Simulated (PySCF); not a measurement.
The calculation used delta-SCF UKS SCAN, pcX-2 on the ionised atom, pcseg-1 elsewhere, spin-free X2C (PySCF). Geometries: GFN2-xTB; isolated species, one conformer each. Values against the vacuum level. The 2p values aren't plain energy differences: one relaxed spin-free 2p hole is combined with a matrix within the shell (ground-state 2p orbital-energy differences and spin–orbit coupling). 2p3/2, the mean of its two sublevels, lies a third of the splitting below the shell's mean and 2p1/2 two thirds above it; the statistical areas are 2:1.

Question: Rank by computed C 1s binding energy, lowest first.
A. C1 in `[CH3:1][SiH2:2]/[CH:3]=[CH:4]\[SiH3:5]`
B. C4 in `[N:1]#[C:2][CH2:3][C:4]([NH2:5])=[O:6]`
C. C3 in `[CH3:1][SiH:2]1[CH2:3][SiH2:4][CH2:5]1`
D. C1 in `[CH2:1]1[CH2:2][SiH2:3][SiH2:4][CH2:5]1`
E. C4 in `[F:1][C:2]([F:3])=[C:4]([F:5])[PH2:6]=[S:7]`

Answer: C (289.15 eV), A (290.00 eV), D (290.48 eV), E (293.63 eV), B (294.75 eV).

From the lowest up, the atoms are bonded to: 2 H and 2 Si (289.15); 3 H and Si (290.00); 2 C and 2 H (290.48); F, C (double bond) and P (293.63); O (double bond), N and C (294.75).

Question: Order these sites by rising Si 1s binding energy.
A. Si2 in `[CH3:1][SiH2:2]/[CH:3]=[CH:4]\[SiH3:5]`
B. Silicon in `C1C[SiH2][SiH2]C1`
C. Si5 in `[F:1][Si:2]([F:3])([F:4])[SiH2:5][PH2:6]`

Answer: B (1845.70 eV), A (1846.09 eV), C (1847.13 eV).

From the lowest up, the atoms are bonded to: C, 2 H and Si (1845.70); 2 C and 2 H (1846.09); 2 H, P and Si (1847.13).

Question: Rank by computed Si 2p3/2 binding energy, lowest first.
A. Si2 in `[F:1][Si:2]([F:3])([F:4])[SiH2:5][PH2:6]`
B. Si5 in `[CH3:1][SiH2:2]/[CH:3]=[CH:4]\[SiH3:5]`
C. Si2 in `[CH3:1][SiH:2]1[CH2:3][SiH2:4][CH2:5]1`

Answer: C (106.14 eV), B (106.52 eV), A (109.48 eV).

The highest is bonded to 3 F and Si, the lowest to 3 C and H; the range is 3.34 eV.

Run times: 6 timed runs behind this (inputs of 9 to 15 atoms) took 32 s to 3.1 min of wall time each (median 72 s), on one thread of Intel Xeon at 2.7 GHz (where recorded). Some hosts were shared with other jobs.
